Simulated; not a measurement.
Several starts with the same atoms were relaxed. ZrF3Cl. Multiplicity 1 throughout.

Calculation: B3LYP (VWN5)/def2-TZVP with def2 ECPs, restricted as run.

```csv
,start,first stationary point,final structure,point group,ΔE (kcal/mol)
A,"seesaw, trans F/F",minimum,"same bonds, tetrahedral",C3v,0.0
B,tetrahedral,minimum,"same bonds, tetrahedral",C3v,0.0
C,"square planar, trans Cl/F, F/F","saddle of order 1 or more (C2v; square planar, trans Cl/F, F/F; against the end: Cl–Zr 2.40 against 2.36 Å; sorted bond angles differing by up to 70°)","same bonds, tetrahedral",C3v,0.0
D,square pyramidal with the centre at the apex,minimum,"same bonds, tetrahedral",C3v,0.0
E,"square planar, trans Cl/F, F/F","saddle of order 1 or more (C2v; square planar, trans Cl/F, F/F; against the end: Cl–Zr 2.40 against 2.36 Å; sorted bond angles differing by up to 70°)","same bonds, tetrahedral",C3v,0.0
F,square pyramidal with the centre at the apex,minimum,"same bonds, tetrahedral",C3v,0.0
G,"trigonal monopyramidal, Cl at the apex",minimum,"same bonds, tetrahedral",C3v,0.0
```

A symmetric start tends to keep its symmetry and may stop on a saddle point; such points were followed down their imaginary modes. ΔE is the electronic energy of the final structure above the lowest one found. Bonds are judged by distance (1.2 times the sum of covalent radii, 1.32 for bridging hydrogen, 1.5 where pieces are held stiffly; atoms across a flat four-ring of two O, N, S or halogen bridges, and doubly bridged s-block atoms, are not joined). A few starts can't show that the lowest structure is among them.
